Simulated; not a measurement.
Values are calculated unless marked as measured or tabulated.
All-electron atom: Fr in [Xe] 4f14 5d10 6s1.5 6p6 7s1 6d0.5 (fractional occupations, a model configuration). Level of theory: scalar-relativistic Kohn-Sham, r2SCAN, spin-polarised, spherical densities, finite nucleus; open shells are filled with parallel spins first (spin-orbit coupling, left out, can overturn this in heavy ions); meta-GGA in the generalised Kohn-Sham scheme; Fermi nuclear charge, rms radius 5.6951 fm (a radial shooting solver on a logarithmic mesh with Libxc functionals).

Unscreened Slater integrals over Kohn-Sham orbitals (eV). They are taken over the spin-up orbitals.

F0(6d,6d): 4.8277
F2(6d,6d): 2.3250
F4(6d,6d): 1.4727
F0(6d,7s): 4.7651
G2(6d,7s): 2.1744
F0(6d,6p): 6.2994
F2(6d,6p): 2.2402
G1(6d,6p): 2.0454
G3(6d,6p): 1.2499
F0(6d,6s): 6.4635
G2(6d,6s): 0.82595
F0(7s,7s): 4.7636
F0(7s,6p): 5.8989
G1(7s,6p): 0.53780
F0(7s,6s): 6.0226
G0(7s,6s): 0.21037
F0(6p,6p): 11.086
F2(6p,6p): 6.0061
F0(6p,6s): 12.218
G1(6p,6s): 7.5788
F0(6s,6s): 13.935

Derived for the open shells (J is the average intra-shell exchange parameter used in DFT+U). 6d: Racah B = F2/49 - 5 F4/441 = 0.03075 eV, C = 35 F4/441 = 0.1169 eV, C/B = 3.80, F4/F2 = 0.633, J = (F2 + F4)/14 = 0.2713 eV.

Timing: the run behind this took 0.3 s (wall time) on one thread (processor not recorded).
